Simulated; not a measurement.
Values are calculated unless marked as measured or tabulated.
The mean radii <r> (bohr) of the occupied orbitals of an atom or ion are listed with their occupations. Code: a radial shooting solver on a logarithmic mesh with Libxc functionals. Model: Dirac Kohn-Sham, LDA (Slater exchange, Perdew-Wang correlation), spin-unpolarised, spherical densities, point nucleus.

orbital      occ.      <r>
1s1/2           2  0.01529
2s1/2           2  0.06359
2p1/2           2  0.05197
2p3/2           4  0.06127
3s1/2           2   0.1654
3p1/2           2   0.1560
3p3/2           4   0.1729
3d3/2           4   0.1498
3d5/2           6   0.1549
4s1/2           2   0.3633
4p1/2           2   0.3634
4p3/2           4   0.3986
4d3/2           4   0.4002
4d5/2           6   0.4113
4f5/2           6   0.4149
4f7/2           8   0.4208
5s1/2           2   0.7883
5p1/2           2   0.8334
5p3/2           4   0.9194
5d3/2           4    1.095
5d5/2           6    1.130
6s1/2           2    1.847
6p1/2    0.666667    2.098
6p3/2     1.33333    2.312

Name the element and its charge. Open shells, if any, are shared by 2j + 1.

Answer. Z = 85, astatine, charge +3: At3+ in [Hg] 6p2. The 1s radius gives Z: for a bare nucleus <r> = (2 gamma + 1)/(2Z) with gamma = sqrt(1 - (Z/c)^2), 0.01511 bohr for Z = 85, and screening makes it slightly larger (0.01529 here). The occupations add up to 82, and the charge is Z minus that.

The calculation behind this took 0.2 s of wall time on one thread of Arm Neoverse V1. The host was shared with other jobs, which can slow a run.
